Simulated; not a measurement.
[RuCp(C6H5OH)]+ (C11H11ORu⁺) was relaxed with PBE-D4 (def2-SVP) in these states: charge +1 singlet, charge +1 triplet, charge +2 doublet, neutral doublet. The geometries follow in no particular order.

In the def2 sets Ru takes a core potential; there is no spin–orbit coupling.

A:

Cartesian coordinates in Å:
```
Ru 0.216 0.206 0.099
C -1.390 1.012 1.763
C -0.831 2.059 0.951
C 0.587 2.127 1.192
C 0.929 1.035 2.061
C -0.288 0.324 2.363
H -2.447 0.721 1.814
H -1.397 2.761 0.325
H 1.271 2.879 0.780
H 1.925 0.797 2.457
H -0.356 -0.561 3.010
C 1.218 -0.948 -1.761
O 2.441 -0.845 -2.285
C 0.247 0.029 -2.155
C -1.108 -0.095 -1.696
C -1.511 -1.178 -0.858
C -0.480 -1.939 -0.247
C 0.887 -1.827 -0.682
H 3.039 -1.529 -1.921
H 0.530 0.809 -2.875
H -1.852 0.622 -2.072
H -2.558 -1.290 -0.546
H -0.722 -2.682 0.528
H 1.651 -2.488 -0.245
```

B:

```xyz
24

Ru    0.106   -0.063   -0.198
C    -0.717    0.504   -2.154
C    -0.419   -0.910   -2.184
C     0.988   -1.056   -1.973
C     1.568    0.269   -1.825
C     0.517    1.232   -1.954
H    -1.710    0.953   -2.298
H    -1.140   -1.724   -2.348
H     1.532   -2.011   -1.918
H     2.630    0.497   -1.653
H     0.628    2.325   -1.914
C     0.586   -0.538    2.116
O     1.588   -1.172    2.683
C    -0.475   -1.359    1.582
C    -1.639   -0.755    1.033
C    -1.702    0.668    0.881
C    -0.587    1.479    1.266
C     0.578    0.875    1.823
H     2.290   -0.581    3.039
H    -0.394   -2.454    1.673
H    -2.474   -1.389    0.695
H    -2.590    1.135    0.428
H    -0.610    2.569    1.110
H     1.443    1.504    2.090
```

C:

```csv
atom,x (Å),y (Å),z (Å)
Ru1,-0.179,0.277,0.175
C2,-0.717,2.188,1.172
C3,-1.583,2.011,0.042
C4,-0.755,1.950,-1.138
C5,0.617,2.163,-0.754
C6,0.641,2.249,0.683
H7,-1.029,2.280,2.220
H8,-2.677,1.935,0.067
H9,-1.119,1.825,-2.166
H10,1.481,2.220,-1.426
H11,1.535,2.400,1.301
C12,0.597,-1.925,-1.104
O13,0.861,-2.313,-2.375
C14,-0.787,-1.602,-0.810
C15,-1.244,-1.536,0.559
C16,-0.262,-1.344,1.582
C17,1.110,-1.215,1.160
C18,1.561,-1.777,-0.112
H19,1.831,-2.371,-2.483
H20,-1.511,-1.673,-1.634
H21,-2.316,-1.597,0.799
H22,-0.554,-1.221,2.635
H23,1.869,-0.963,1.916
H24,2.628,-1.961,-0.309
```

D:

```xyz
24

Ru   -0.2152   -0.0254   -0.0730
C    -2.0957   -0.3194   -1.1377
C    -1.5474   -1.6034   -0.7809
C    -0.2742   -1.7424   -1.4415
C    -0.0345   -0.5464   -2.2006
C    -1.1581    0.3361   -2.0134
H    -3.0624    0.0830   -0.8091
H    -2.0215   -2.3505   -0.1317
H     0.3961   -2.6089   -1.3745
H     0.8486   -0.3418   -2.8193
H    -1.2847    1.3258   -2.4701
C     1.8506    0.1206    0.9266
O     3.0257   -0.4459    0.6229
C     0.9396   -0.6458    1.7235
C    -0.3119   -0.0887    2.1267
C    -0.6951    1.2162    1.6876
C     0.1702    1.9503    0.8201
C     1.4241    1.3917    0.4177
H     3.5602    0.1445    0.0554
H     1.2331   -1.6617    2.0243
H    -0.9999   -0.6877    2.7405
H    -1.6789    1.6241    1.9593
H    -0.1405    2.9284    0.4255
H     2.0719    1.9474   -0.2784
```

Problem. Judge from the bond lengths which geometry belongs to which state (an estimate).

Solution. A is the charge +1 triplet (Ru1–C18 2.279 Å, Ru1–C12 2.408 Å, Ru1–C2 2.449 Å); B is the charge +2 doublet (Ru1–C18 2.278 Å, Ru1–C12 2.411 Å, Ru1–C2 2.196 Å); C is the neutral doublet (Ru1–C18 2.707 Å, Ru1–C12 2.663 Å, Ru1–C2 2.221 Å); D is the charge +1 singlet (Ru1–C18 2.222 Å, Ru1–C12 2.300 Å, Ru1–C2 2.181 Å).

Time and hardware: 4 timed runs behind this (PBE-D4/def2-SVP relaxation; inputs of 24 atoms) needed 44 to 65 s of wall time each, on 4 threads of Intel Xeon Platinum 8488C. Launch command: `dft run in.yaml --threads 4 --pin off --events-out ev --progress --plain --max-ram 9574MiB`. The hosts were shared, so the times are rough. The program was a development build.
